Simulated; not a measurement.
Born–Oppenheimer molecular dynamics of BClFH2N (6 atoms, charge 0, multiplicity 1). It starts from a relaxed structure.

Computed with RKS revPBE-D4/def2-SVP.

```
ensemble                      : NVE (velocity Verlet)
time step                     : 0.5 fs
steps asked                   : 250
starting velocities drawn for : 300 K
seed                          : 741814
```

Frames 2.5 fs apart, positions in Å.

Velocities at 95 fs (Å/ps):

```
B 2.19 -0.54 -1.50
N -2.62 0.12 -0.95
H 9.03 9.59 -19.54
H 5.18 -9.01 -3.83
F 1.11 0.44 1.01
Cl -0.63 -0.13 0.95
```

```xyz
6
Properties=species:S:1:pos:R:3 time_fs=95 energy_less_start_eV=0.107 T=97
B -0.030 0.009 0.089
N 0.011 0.036 1.502
H -0.821 -0.259 2.082
H 0.864 -0.142 1.964
F 1.123 0.121 -0.620
Cl -1.552 -0.123 -0.860
6
Properties=species:S:1:pos:R:3 time_fs=97.5 energy_less_start_eV=0.082 T=143
B -0.024 0.008 0.085
N 0.001 0.036 1.498
H -0.788 -0.227 2.023
H 0.905 -0.165 1.970
F 1.126 0.122 -0.617
Cl -1.554 -0.123 -0.858
6
Properties=species:S:1:pos:R:3 time_fs=100 energy_less_start_eV=0.076 T=155
B -0.018 0.008 0.079
N -0.002 0.035 1.491
H -0.822 -0.211 2.010
H 0.919 -0.172 1.966
F 1.127 0.123 -0.614
Cl -1.555 -0.123 -0.855
6
Properties=species:S:1:pos:R:3 time_fs=102.5 energy_less_start_eV=0.102 T=106
B -0.013 0.008 0.073
N 0.002 0.032 1.483
H -0.887 -0.203 2.029
H 0.871 -0.157 1.943
F 1.129 0.123 -0.610
Cl -1.555 -0.123 -0.851
6
Properties=species:S:1:pos:R:3 time_fs=105 energy_less_start_eV=0.051 T=203
B -0.011 0.009 0.067
N -0.004 0.027 1.474
H -0.868 -0.174 2.006
H 0.855 -0.143 1.955
F 1.132 0.124 -0.608
Cl -1.555 -0.123 -0.847
6
Properties=species:S:1:pos:R:3 time_fs=107.5 energy_less_start_eV=0.102 T=108
B -0.013 0.010 0.063
N -0.014 0.022 1.464
H -0.823 -0.138 1.976
H 0.878 -0.128 2.001
F 1.135 0.125 -0.606
Cl -1.555 -0.123 -0.843
6
Properties=species:S:1:pos:R:3 time_fs=110 energy_less_start_eV=0.031 T=241
B -0.016 0.012 0.058
N -0.014 0.016 1.453
H -0.869 -0.118 2.007
H 0.852 -0.097 2.017
F 1.140 0.125 -0.606
Cl -1.554 -0.123 -0.839
6
Properties=species:S:1:pos:R:3 time_fs=112.5 energy_less_start_eV=0.101 T=109
B -0.020 0.014 0.054
N -0.014 0.009 1.447
H -0.908 -0.098 2.030
H 0.799 -0.052 2.008
F 1.145 0.126 -0.607
Cl -1.553 -0.123 -0.835
6
Properties=species:S:1:pos:R:3 time_fs=115 energy_less_start_eV=0.024 T=253
B -0.023 0.016 0.049
N -0.024 0.001 1.445
H -0.868 -0.068 1.990
H 0.808 -0.004 2.027
F 1.151 0.126 -0.608
Cl -1.552 -0.123 -0.831
6
Properties=species:S:1:pos:R:3 time_fs=117.5 energy_less_start_eV=0.090 T=129
B -0.023 0.018 0.044
N -0.033 -0.008 1.444
H -0.859 -0.041 1.962
H 0.835 0.048 2.041
F 1.155 0.126 -0.611
Cl -1.552 -0.122 -0.828
6
Properties=species:S:1:pos:R:3 time_fs=120 energy_less_start_eV=0.046 T=213
B -0.020 0.019 0.041
N -0.033 -0.015 1.444
H -0.936 -0.021 1.986
H 0.810 0.098 2.008
F 1.159 0.126 -0.613
Cl -1.552 -0.122 -0.825
6
Properties=species:S:1:pos:R:3 time_fs=122.5 energy_less_start_eV=0.085 T=139
B -0.014 0.021 0.040
N -0.037 -0.022 1.447
H -0.956 -0.004 1.981
H 0.785 0.149 1.976
F 1.161 0.126 -0.616
Cl -1.553 -0.122 -0.824
```

Of the whole run (125 fs, mean temperature of the second half 155 K): The conserved energy stayed within 0.44 meV per atom of its start (net change 0.17 meV per atom), so the integration is sound. Over the second half the temperature averaged 0.52 of the 300 K drawn at the start: a run that starts near a minimum puts about half its kinetic energy into the potential. A run of 0.12 ps of so small a system gives no equilibrium averages.

Run time: 5.6 min on 1 thread of AMD EPYC 7R43 64-Core Processor (Zen 3) (shared host), peak memory 0.13 GiB.
